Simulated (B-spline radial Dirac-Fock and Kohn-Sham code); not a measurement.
L-shell conversion coefficients of Sg against transition energy

These are calculated numbers from a radial atomic solver; the model is a Dirac-Hartree-Slater potential of the neutral atom with a Latter tail (no hole, which puts coefficients of high multipoles low close above an edge), finite nucleus with surface currents. Subshells within 1 keV of threshold and pair formation are left out.

```tsv
energy (keV)	E1	E3	M1	M2	M3	M5
39.1	1.43	117000	240	13600	1.05e+06	6.54e+08
50	0.776	30000	116	4370	219000	1.06e+08
50.9	0.743	27200	110	4020	196000	9.24e+07
76.9	0.264	2810	32.8	632	15500	4.04e+06
100	0.137	676	15.3	202	3320	558000
105	0.121	521	13.3	164	2510	387000
120	0.0873	256	9.01	93.7	1180	144000
142	0.0579	106	5.55	46.8	469	42100
200	0.0256	18.4	2.08	12.0	78.9	3760
226	0.0193	10.0	1.47	7.56	43.2	1640
243	0.0164	7.05	1.20	5.76	30.4	1010
332	0.00826	1.63	0.498	1.86	7.26	139
383	0.00613	0.862	0.334	1.13	3.92	58.6
412	0.00529	0.628	0.273	0.883	2.88	38.3
475	0.00399	0.345	0.184	0.550	1.62	17.1
500	0.00361	0.280	0.159	0.465	1.32	12.9
590	0.00264	0.146	0.101	0.274	0.698	5.39
596	0.00259	0.140	0.0981	0.265	0.672	5.12
927	0.00118	0.0296	0.0290	0.0699	0.142	0.630
1000	0.00103	0.0233	0.0235	0.0562	0.111	0.455
1020	0.00100	0.0219	0.0222	0.0531	0.104	0.418
1070	0.000922	0.0189	0.0195	0.0463	0.0890	0.343
1440	0.000562	0.00803	0.00851	0.0203	0.0357	0.107
1800	0.000390	0.00447	0.00453	0.0111	0.0187	0.0487
2000	0.000328	0.00344	0.00335	0.00844	0.0139	0.0342
2060	0.000313	0.00320	0.00308	0.00781	0.0128	0.0311
```

Problem. How fast do they fall between 1800 and 2060 keV?

Solution. As powers of the energy: E1 E^-1.63, E3 E^-2.48, M1 E^-2.86, M2 E^-2.64, M3 E^-2.79, M5 E^-3.33.
